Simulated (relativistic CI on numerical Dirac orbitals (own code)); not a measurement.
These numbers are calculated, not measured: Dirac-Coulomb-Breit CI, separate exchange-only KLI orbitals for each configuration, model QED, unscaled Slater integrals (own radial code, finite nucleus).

Configurations in the expansion (outside the closed core [Ne]): 3s2 3p6 3d4, 3s2 3p5 3d5, 3s2 3p4 3d6, 3s 3p6 3d5, 3p6 3d6, 3s2 3p6 3d3 4s, 3s 3p5 3d6, 3s2 3p6 3d3 4p, 3s2 3p6 3d3 4d, 3s2 3p4 3d5 4s, 3s2 3p5 3d4 4s, 3s2 3p6 3d3 4f, 3s2 3p6 3d2 4s2, 3s2 3p4 3d5 4p, 3s2 3p5 3d4 4p, 3s2 3p6 3d2 4s 4p, 3s2 3p6 3d2 4s 4d, 3s2 3p5 3d3 4s2, 3s2 3p6 3d3 5s, 3s2 3p6 3d2 4p2, 3s2 3p6 3d3 5p, 3s2 3p6 3d2 4p 4d, 3s 3p6 3d4 4s, 3s2 3p5 3d3 4s 4p, 3s2 3p6 3d3 5d, 3s2 3p6 3d3 5g, 3p6 3d5 4s. Levels of other configurations are missing.

At this charge energies of transitions that change n are usually good to better than 1 %, and those within a shell (Δn = 0) to a few per cent.

Outline of the computed level scheme of Mc XCIV. Lowest level of each configuration: 3s2 3p6 3d4 3P_0 at 0.00 eV; 3s2 3p5 3d5 3F°_4 at 1112.81 eV.

Some strong electric-dipole decays among the lowest 45 levels: 3s2 3p5 3d5 3D°_1 → 3s2 3p6 3d4 3P_0 (1.3e+13 s⁻¹); 3s2 3p5 3d5 3G°_5 → 3s2 3p6 3d4 1G_4 (2.0e+12 s⁻¹); 3s2 3p5 3d5 3P°_2 → 3s2 3p6 3d4 5D_1 (1.9e+12 s⁻¹); 3s2 3p5 3d5 3D°_2 → 3s2 3p6 3d4 5D_1 (1.8e+12 s⁻¹); 3s2 3p5 3d5 3F°_4 → 3s2 3p6 3d4 3F_3 (7.9e+11 s⁻¹); 3s2 3p5 3d5 3G°_5 → 3s2 3p6 3d4 1G_4 (6.8e+11 s⁻¹); 3s2 3p5 3d5 3D°_3 → 3s2 3p6 3d4 1D_2 (5.1e+11 s⁻¹); 3s2 3p5 3d5 3F°_2 → 3s2 3p6 3d4 5D_1 (3.6e+11 s⁻¹).

LS names give the leading component of a level, which can be under half, so a name can repeat, a term be missing and a line seem to break the LS rules.

Cost: the run behind this took 19 s (wall time) on one thread (processor not recorded).
